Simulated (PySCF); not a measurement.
Static polarisabilities and like-pair C6 coefficients by linear response at B3LYP/def2-SVPD (PySCF, frozen core in the response, non-relativistic, gas phase), PBE0-D3(BJ)/def2-SVP geometries, one conformer each; atomic units unless stated.

```json
{"label": "P", "species": "`Cc1ccccc1C(=O)O`", "α": "102.0", "C6": "3927"}
{"label": "Q", "species": "`C=C=CC#CC#N`", "α": "90.9", "C6": "2430"}
{"label": "R", "species": "`COc1ccc(C=O)cc1`", "α": "107.7", "C6": "4122"}
{"label": "S", "species": "`C#CCC#CC#N`", "α": "77.3", "C6": "2074"}
{"label": "T", "species": "`OC(C1=CC=CCC=C1)=O`", "α": "104.3", "C6": "3996"}
```

Question: Estimate the unlike-pair coefficients by the rule C6(AB) = 2·C6(AA)·C6(BB) / [C6(AA)·αB/αA + C6(BB)·αA/αB], and compare with the geometric mean, for PQ, PR, PS, PT, QS, QT, RS and RT.

Answer: 
| pair | combination rule | geometric mean | ratio |
| --- | --- | --- | --- |
| PQ | 3065 | 3089 | 0.992 |
| PR | 4021 | 4023 | 1.000 |
| PS | 2852 | 2854 | 0.999 |
| PT | 3961 | 3961 | 1.000 |
| QS | 2238 | 2245 | 0.997 |
| QT | 3097 | 3116 | 0.994 |
| RS | 2924 | 2924 | 1.000 |
| RT | 4058 | 4058 | 1.000 |

The rule is exact for one-pole polarisabilities and never exceeds the geometric mean; the two meet where both partners have the same effective excitation energy. These unlike-pair values are estimates, not computed integrals.

Run times: 5 timed runs behind this (TDDFT B3LYP/def2-SVPD; inputs of 10 to 18 atoms) needed 17 to 97 s of wall time each (median 70 s), on one thread of Arm Neoverse V2 (where recorded). Some hosts were shared with other jobs.
